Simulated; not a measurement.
Geometry optimisation, RKS PBE0-D4/6-31G*.

Input:

```yaml
crystal:
  periodic: [false, false, false]
  atoms:
    - { symbol: Al, position_ang: [0.007172, -0.159177, -0.084407] }
    - { symbol: F, position_ang: [-0.00526, -0.34694, 1.586549] }
    - { symbol: C, position_ang: [1.746059, -0.084319, -0.968328] }
    - { symbol: H, position_ang: [2.152217, -1.085307, -1.164967] }
    - { symbol: H, position_ang: [1.679476, 0.425021, -1.938115] }
    - { symbol: H, position_ang: [2.494314, 0.441279, -0.363954] }
    - { symbol: C, position_ang: [-1.733657, -0.078521, -0.963218] }
    - { symbol: H, position_ang: [-2.365112, -0.944255, -0.726973] }
    - { symbol: H, position_ang: [-2.297397, 0.804972, -0.637106] }
    - { symbol: H, position_ang: [-1.644007, -0.024216, -2.054814] }
    - { symbol: H, position_ang: [0.064582, 2.360979, 1.044939] }
    - { symbol: H, position_ang: [0.047415, 1.773382, 1.440094] }
basis:
  gaussian: { orbitals: "6-31G*" }
hamiltonian:
  xc: pbe0
  dispersion: d4
relax:
  f_tol: 0.03
  max_steps: 50
output:
  orbitals: {}
```

Command:

```bash
$ dft run input.yaml --threads 1 --pin off --max-ram 2048MiB --backend cpu --events-out ev --progress --plain --runs-dir out
```

**Question.** Where does it end, and by what steps?

**Answer.** The forces met the threshold. After 16 steps the energy has fallen by 0.070 eV; F2 moved furthest, 0.37 Å.

```tsv
step	energy less start (eV)	largest force component (eV/Å)	accepted
0	0.0000	1.370	yes
1	-0.0560	0.411	yes
2	-0.0595	0.469	yes
3	-0.0637	0.390	yes
4	-0.0660	0.232	yes
5	-0.0673	0.114	yes
6	-0.0674	0.107	yes
7	-0.0656	0.370	no
8	-0.0684	0.043	yes
9	-0.0682	0.196	no
10	-0.0689	0.033	yes
11	-0.0691	0.072	yes
12	-0.0694	0.092	yes
13	-0.0697	0.093	yes
14	-0.0698	0.064	yes
15	-0.0700	0.033	yes
16	-0.0702	0.012	yes
```

```xyz
12
Properties=species:S:1:pos:R:3
Al 0.002 -0.263 -0.065
F -0.003 -0.717 1.540
C 1.747 -0.069 -0.918
H 2.173 -1.051 -1.164
H 1.694 0.503 -1.852
H 2.467 0.427 -0.256
C -1.744 -0.058 -0.917
H -2.355 -0.961 -0.794
H -2.310 0.764 -0.461
H -1.666 0.149 -1.991
H 0.081 2.359 0.697
H 0.061 2.001 1.351
```

Whether the end is a true minimum wasn't checked by a vibrational analysis.

Run time: 35 s on 1 thread of Intel(R) Xeon(R) 6975P-C (Granite Rapids), with other jobs on the host, peak memory 0.18 GiB.
